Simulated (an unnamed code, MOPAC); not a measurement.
drum (HSn)5(but-3-enylSn)O6(HCO2)6, neutral singlet in the gas phase. In the def2 sets core potentials replace the inner electrons of Sn.

Cartesian coordinates (Å):
```xyz
52

Sn     1.9787    -0.1026     0.0179
O      0.6810     1.5996    -0.1339
Sn    -1.3770     1.8872     0.3190
O     -2.2330    -0.0587     0.1871
Sn    -1.4059    -2.0117     0.3900
O      0.6538    -1.7873    -0.0801
O      1.4547    -0.1327    -2.0531
Sn     0.6243     1.8173    -2.2617
O     -1.4432     1.5855    -1.7965
Sn    -2.7504    -0.0925    -1.8919
O     -1.4746    -1.7885    -1.7355
Sn     0.5879    -2.0749    -2.1953
O      3.6273     1.2996    -0.5115
O      2.7057     2.5612    -2.1790
C      3.6372     2.1979    -1.4020
H      4.6041     2.7514    -1.5215
O      0.2911     3.9849    -1.9562
O     -1.0158     4.0369    -0.0817
C     -0.3590     4.5549    -1.0317
H     -0.3526     5.6748    -1.0589
O     -3.4532     2.6483     0.1923
O     -4.3775     1.3350    -1.4336
C     -4.3819     2.2687    -0.5789
H     -5.3426     2.8385    -0.4935
O     -4.3997    -1.4744    -1.3714
O     -3.4950    -2.7374     0.3054
C     -4.4192    -2.3709    -0.4783
H     -5.3901    -2.9182    -0.3660
O     -1.0884    -4.1804     0.0724
O      0.2137    -4.2234    -1.8065
C     -0.4433    -4.7454    -0.8591
H     -0.4569    -5.8655    -0.8427
O      2.6565    -2.8497    -2.0931
O      3.6065    -1.5432    -0.4765
C      3.5978    -2.4724    -1.3345
H      4.5563    -3.0430    -1.4409
H     -1.3249     2.1207     2.0198
H     -1.3410    -2.1667     2.1009
H      0.5529     1.9596    -3.9724
H     -3.1345    -0.1217    -3.5660
H      0.5092    -2.2768    -3.8993
C      2.4454    -0.1087     2.1276
C      1.2274     0.1919     3.0087
C      1.5666     0.1287     4.4742
C      1.4925     1.1651     5.3271
H      3.2502     0.6417     2.2575
H      2.8699    -1.1155     2.3170
H      0.8152     1.1945     2.7682
H      0.4207    -0.5473     2.7943
H      1.9186    -0.8530     4.8440
H      1.7642     1.0588     6.3888
H      1.1507     2.1597     4.9924
```
Charge 0, multiplicity 1.

All levels are single points at this geometry (PBE-D3(BJ)/def2-SVP); Pople sets use spherical d functions. Orbital energies aren't observables, and empty levels follow the basis.

PM7 in MOPAC gives HOMO (eV) = -8.31.

Estimate the HOMO (eV) from each of these levels: PBE-D3(BJ)/def2-SVP in the unnamed code; PBE0-D3(BJ)/def2-SVP in the unnamed code; AM1 in MOPAC; PM3 in MOPAC; PM6 in MOPAC.


```
level                           HOMO (eV)
------------------------------  ---------
PBE-D3(BJ)/def2-SVP in unnamed      -6.29
PBE0-D3(BJ)/def2-SVP in unnamed     -7.44
AM1 in MOPAC                        -8.63
PM3 in MOPAC                        -9.98
PM6 in MOPAC                        -9.83
```
